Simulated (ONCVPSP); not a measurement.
# Logarithmic derivatives: Ar, ONCV

ONCVPSP 4.0.1 input, shortened (lines: element, Z, core and valence counts, functional; n l f; lmax; l rc ep ncon nbas qcut; lloc lpopt rc5 dvloc0; l nproj debl; icmod fcfact rcfact), PBE, scalar-relativistic:

```
  Ar 18.00    3    2        4      upf
    1    0    2.00
    2    0    2.00
    2    1    6.00
    3    0    2.00
    3    1    4.00
    2
    0    1.05    0.00    4    7    7.50
    1    1.30    0.00    4    7    7.40
    2    1.30    0.04    4    8    7.80
    4    4    0.85    0.00
    0    2    2.40
    1    3    3.90
    2    2    0.70
    0    0.00    0.00
```

In the d channel the program set the typed energies aside and used 0.050, 0.750 Ha.

The phase is arctan(r·R′/R) of the radial function R(r), unwrapped; energies in Ha, scanned from -3 to 5 Ha. A pole is an energy at which the radial function vanishes at the test radius. The pseudo phase is shifted by a multiple of π to meet the all-electron one at the reference energy, and phase errors are pseudo minus all-electron; the curves can meet again beyond the range given. Levels narrower than the energy grid can be missing from the lists of poles.

```
channel  radius (bohr)  reference energy (Ha)  poles, all-electron  poles, pseudo  unbroken range about the reference energy with phases within 0.05 rad  phase error 1 Ha above the reference energy (rad)
      s           1.06                  -1.86                 none           none                                                        the whole range                                             -0.000
      p           1.32                  -1.30                 2.06           2.06                                                        the whole range                                             -0.000
      d           1.32                   0.05                 2.22           2.22                                                        the whole range                                             -0.000
```

Note: ghosts flagged at negative energy: s at -275.9 eV; no localised positive-energy state flagged. A true bound ghost makes a file unfit for plane-wave use.

Phases in the p channel:

```json
{"E (Ha)": "-2.98", "all-electron": "0.553", "pseudo": "0.552"}
{"E (Ha)": "-2.76", "all-electron": "0.402", "pseudo": "0.402"}
{"E (Ha)": "-2.54", "all-electron": "0.219", "pseudo": "0.219"}
{"E (Ha)": "-2.32", "all-electron": "0.006", "pseudo": "0.006"}
{"E (Ha)": "-2.10", "all-electron": "-0.222", "pseudo": "-0.222"}
{"E (Ha)": "-1.88", "all-electron": "-0.444", "pseudo": "-0.444"}
{"E (Ha)": "-1.66", "all-electron": "-0.641", "pseudo": "-0.641"}
{"E (Ha)": "-1.44", "all-electron": "-0.806", "pseudo": "-0.806"}
{"E (Ha)": "-1.22", "all-electron": "-0.940", "pseudo": "-0.940"}
{"E (Ha)": "-1.00", "all-electron": "-1.047", "pseudo": "-1.047"}
{"E (Ha)": "-0.78", "all-electron": "-1.133", "pseudo": "-1.133"}
{"E (Ha)": "-0.56", "all-electron": "-1.203", "pseudo": "-1.203"}
{"E (Ha)": "-0.34", "all-electron": "-1.261", "pseudo": "-1.261"}
{"E (Ha)": "-0.12", "all-electron": "-1.310", "pseudo": "-1.310"}
{"E (Ha)": "0.10", "all-electron": "-1.352", "pseudo": "-1.352"}
{"E (Ha)": "0.32", "all-electron": "-1.388", "pseudo": "-1.388"}
{"E (Ha)": "0.54", "all-electron": "-1.419", "pseudo": "-1.419"}
{"E (Ha)": "0.76", "all-electron": "-1.447", "pseudo": "-1.447"}
{"E (Ha)": "0.98", "all-electron": "-1.473", "pseudo": "-1.473"}
{"E (Ha)": "1.20", "all-electron": "-1.496", "pseudo": "-1.496"}
{"E (Ha)": "1.42", "all-electron": "-1.517", "pseudo": "-1.517"}
{"E (Ha)": "1.64", "all-electron": "-1.536", "pseudo": "-1.536"}
{"E (Ha)": "1.86", "all-electron": "-1.555", "pseudo": "-1.555"}
{"E (Ha)": "2.08", "all-electron": "-1.573", "pseudo": "-1.573"}
{"E (Ha)": "2.30", "all-electron": "-1.590", "pseudo": "-1.590"}
{"E (Ha)": "2.52", "all-electron": "-1.606", "pseudo": "-1.606"}
{"E (Ha)": "2.74", "all-electron": "-1.623", "pseudo": "-1.623"}
{"E (Ha)": "2.96", "all-electron": "-1.639", "pseudo": "-1.639"}
{"E (Ha)": "3.18", "all-electron": "-1.655", "pseudo": "-1.655"}
{"E (Ha)": "3.40", "all-electron": "-1.672", "pseudo": "-1.672"}
{"E (Ha)": "3.62", "all-electron": "-1.690", "pseudo": "-1.690"}
{"E (Ha)": "3.84", "all-electron": "-1.708", "pseudo": "-1.708"}
{"E (Ha)": "4.06", "all-electron": "-1.727", "pseudo": "-1.727"}
{"E (Ha)": "4.28", "all-electron": "-1.747", "pseudo": "-1.747"}
{"E (Ha)": "4.50", "all-electron": "-1.770", "pseudo": "-1.770"}
{"E (Ha)": "4.72", "all-electron": "-1.794", "pseudo": "-1.794"}
{"E (Ha)": "4.94", "all-electron": "-1.822", "pseudo": "-1.822"}
```

Cost: the ONCVPSP run behind this took 4.2 s of wall time on one thread (processor not recorded).
